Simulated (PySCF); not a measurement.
**Cost of excited-state runs on 4-isopropylbenzonitrile, C$_{10}$H$_{11}$N**

Molfile (atoms numbered from 1):
```
C10H11N
     RDKit          3D

 22 22  0  0  0  0  0  0  0  0999 V2000
   -2.5051   -0.9624    0.5928 C   0  0  0  0  0  0  0  0  0  0  0  0
   -1.9321    0.2099   -0.2037 C   0  0  0  0  0  0  0  0  0  0  0  0
   -2.5783    1.5342    0.2030 C   0  0  0  0  0  0  0  0  0  0  0  0
   -0.4243    0.2713   -0.0927 C   0  0  0  0  0  0  0  0  0  0  0  0
    0.2023    0.4830    1.1436 C   0  0  0  0  0  0  0  0  0  0  0  0
    1.5851    0.5400    1.2496 C   0  0  0  0  0  0  0  0  0  0  0  0
    2.3831    0.3845    0.1055 C   0  0  0  0  0  0  0  0  0  0  0  0
    3.8102    0.4419    0.2048 C   0  0  0  0  0  0  0  0  0  0  0  0
    4.9663    0.4883    0.2843 N   0  0  0  0  0  0  0  0  0  0  0  0
    1.7701    0.1723   -1.1365 C   0  0  0  0  0  0  0  0  0  0  0  0
    0.3836    0.1179   -1.2247 C   0  0  0  0  0  0  0  0  0  0  0  0
   -3.5935   -1.0367    0.4448 H   0  0  0  0  0  0  0  0  0  0  0  0
   -2.3253   -0.8388    1.6725 H   0  0  0  0  0  0  0  0  0  0  0  0
   -2.0514   -1.9161    0.2851 H   0  0  0  0  0  0  0  0  0  0  0  0
   -2.1652    0.0370   -1.2679 H   0  0  0  0  0  0  0  0  0  0  0  0
   -2.1775    2.3732   -0.3849 H   0  0  0  0  0  0  0  0  0  0  0  0
   -3.6678    1.4974    0.0497 H   0  0  0  0  0  0  0  0  0  0  0  0
   -2.4008    1.7561    1.2673 H   0  0  0  0  0  0  0  0  0  0  0  0
   -0.4025    0.6064    2.0452 H   0  0  0  0  0  0  0  0  0  0  0  0
    2.0602    0.7054    2.2182 H   0  0  0  0  0  0  0  0  0  0  0  0
    2.3869    0.0508   -2.0285 H   0  0  0  0  0  0  0  0  0  0  0  0
   -0.0858   -0.0480   -2.1978 H   0  0  0  0  0  0  0  0  0  0  0  0
  1  2  1  0
  2  3  1  0
  2  4  1  0
  4  5  1  0
  5  6  2  0
  6  7  1  0
  7  8  1  0
  8  9  3  0
  7 10  2  0
 10 11  1  0
 11  4  2  0
  1 12  1  0
  1 13  1  0
  1 14  1  0
  2 15  1  0
  3 16  1  0
  3 17  1  0
  3 18  1  0
  5 19  1  0
  6 20  1  0
 10 21  1  0
 11 22  1  0
M  END
```

PySCF with density fitting, on 1 thread of an Arm Neoverse V2, shared host. Command: `OMP_NUM_THREADS=1 python excited_run.py task.json out`

Problem. How long does each of these runs take, and how much memory?
- first hyperpolarisability, CAM-B3LYP/def2-SVPD; writes grids
- excited states, wB97X-D/def2-SVPD; Tamm-Dancoff; spin-orbit couplings; 6 states; 5 triplets; quadratic response for 4 states; writes grids
- excited states, CAM-B3LYP/def2-SVPD; two-photon moments; 8 states; quadratic response for 6 states; 0 triplets

Solution. 
| run | level | basis functions | wall time | peak memory (GiB) |
| --- | --- | --- | --- | --- |
| first hyperpolarisability | CAM-B3LYP/def2-SVPD | 308 | 2.6 min | 1.4 |
| excited states | wB97X-D/def2-SVPD | 308 | 2.4 min | 1.4 |
| excited states | CAM-B3LYP/def2-SVPD | 308 | 3.2 min | 1.5 |

Times from a shared host are rough.
